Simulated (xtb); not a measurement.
The aim was a calculation of ethylene carbonate (C₃H₄O₃), singlet, geometry from GFN2-xTB with GFN2-xTB with ALPB(water) in xtb.

xtb was given this input:
```
$ xtb mol.xyz --gfn 2 --chrg 0 --uhf 0 --alpb water --iterations 3 --json

# file mol.xyz
10

O      2.02364805    -0.10196367    -0.02219553
C      0.84129222    -0.04238941    -0.00922736
O      0.02528031    -1.10906625     0.06015929
C     -1.32923011    -0.70405933     0.05664352
C     -1.25265770     0.83415051    -0.02832517
O      0.13529665     1.10097540    -0.06192051
H     -1.80468390    -1.05510197     0.97634301
H     -1.82913313    -1.15234299    -0.80606914
H     -1.71042935     1.23221471    -0.93778897
H     -1.68598012     1.32945573     0.84462318
```

The log (banner, timings and long lists left out):

```
          :  Broyden damping             0.4000000          :
          :  net charge                          0          :
          :  unpaired electrons                  0          :
          ...................................................
ERROR STOP

Error termination. Backtrace:

 iter      E             dE          RMSdq      gap      omega  full diag
   1    -20.8148845 -0.208149E+02  0.598E+00    5.82       0.0  T
   2    -20.8557260 -0.408415E-01  0.308E+00    5.48       1.0  T
   3    -20.8561661 -0.440097E-03  0.122E+00    5.85       1.0  T

   *** convergence criteria cannot be satisfied within 3 iterations ***

         #    Occupation            Energy/Eh            Energy/eV
      -------------------------------------------------------------
         1        2.0000           -0.7889517             -21.4685
       ...           ...                  ...                  ...
        11        2.0000           -0.5611208             -15.2689
        12        2.0000           -0.5578299             -15.1793
        13        2.0000           -0.5384581             -14.6522
        14        2.0000           -0.5035779             -13.7031
        15        2.0000           -0.4795736             -13.0499
        16        2.0000           -0.4733642             -12.8809
        17        2.0000           -0.4458394             -12.1319 (HOMO)
        18                         -0.2308070              -6.2806 (LUMO)
        19                         -0.0161313              -0.4390
        20                          0.0088622               0.2412
        21                          0.0704945               1.9183
        22                          0.1006666               2.7393
       ...                                ...                  ...
        28                          0.6792047              18.4821
      -------------------------------------------------------------
                  HL-Gap            0.2150324 Eh            5.8513 eV
             Fermi-level           -0.3383232 Eh           -9.2062 eV

########################################################################
[ERROR] Program stopped due to fatal error
-3- Single point calculation terminated
-2- xtb_calculator_singlepoint: Electronic structure method terminated
-1- scf: Self consistent charge iterator did not converge
########################################################################

abnormal termination of xtb
```

### Question
What went wrong, and how is it mended?

### Answer
--iterations 3 is too few SCF cycles. The run doesn't converge: `-1- scf: Self consistent charge iterator did not converge`. Mend: leave the default.
```diff
-$ xtb mol.xyz --gfn 2 --chrg 0 --uhf 0 --alpb water --iterations 3 --json
+$ xtb mol.xyz --gfn 2 --chrg 0 --uhf 0 --alpb water --json
```
The mended run converges to an electronic energy (the log's E column) of -20.85695 Eh; the total energy, with the repulsion term added, is -20.69555 Eh.
